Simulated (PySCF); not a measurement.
**How methods differ on the excitation energy of At**

At [Xe] 4f14 5d10 6s2 6p5 (2P) → At [Xe] 4f14 5d10 6s1 6p6 (2S), as a difference of total energies. Calculation: PySCF 2.14, in x2c-TZVPPall with one added diffuse shell each of s, p, d, f type (12s8p7d4f, 99 functions); scalar relativity by spin-free X2C-1e. Correlated levels: valence and next inner shell: [Kr] 4d10 4f14 frozen. The calculations carry no spin-orbit coupling.

| method | excitation energy (eV) |
| --- | --- |
| UHF | 14.701 |
| MP2 (valence and next inner shell) | 12.589 |
| SCS-MP2 (valence and next inner shell) | 12.436 |
| CCSD (valence and next inner shell) | 11.029 |
| CCSD(T) (valence and next inner shell) | 5.144 |

Q: How much does correlation contribute at CCSD(T) (valence and next inner shell)?

A: 5.144 − (14.701) = -9.557 eV, measured against UHF.

A first-order spin-orbit estimate (lowest level to lowest level, LS coupling) adds 0.845 eV.

The upper state lies above the first ionisation limit, where it may autoionise and the basis confines it.

The coupled-cluster amplitudes are large for the upper state (T1 above 0.03 or a double amplitude above 0.15), so a single reference is strained.
